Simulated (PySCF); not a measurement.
**How methods differ on the ionisation energy of Bk⁷⁴⁺**

Bk⁷⁴⁺ [Ar] 3d5 (6S) → Bk⁷⁵⁺ [Ar] 3d4 (5D), as a difference of total energies. Calculation: PySCF 2.14, in an uncontracted even-tempered set (17 s from 25 bohr⁻², ratio 2.5; 13 p from 32 bohr⁻², ratio 2.5; 7 d from 32 bohr⁻², ratio 2.5; 4 f from 120 bohr⁻², ratio 2.7; 3 g from 180 bohr⁻², ratio 2.7); the spin-free X2C one-electron Hamiltonian (Gaussian nucleus). Correlated levels: outer shells: [Ne] frozen; virtual orbitals above 40 to 60 times the deepest correlated orbital energy dropped. The calculations carry no spin-orbit coupling.

| method | ionisation energy (eV) |
| --- | --- |
| UHF | 9567.7 |
| LDA | 9560.3 |
| PBE | 9560.0 |
| PBE0 | 9562.5 |
| r2SCAN | 9563.7 |
| B97-3 | 9563.1 |
| B2PLYP | 9564.5 |
| MP2 (outer shells) | 9568.0 |
| SCS-MP2 (outer shells) | 9567.5 |

Spin-orbit coupling is strong in these open shells (close to jj coupling). The scalar numbers leave it out and a first-order estimate fails, so it can dominate the gap to the real levels.

Breit and QED terms and the two-electron picture change are absent.

For comparison: 9420 ± 90 eV (theoretical estimate listed by NIST; NIST Atomic Spectra Database, ionization energies).
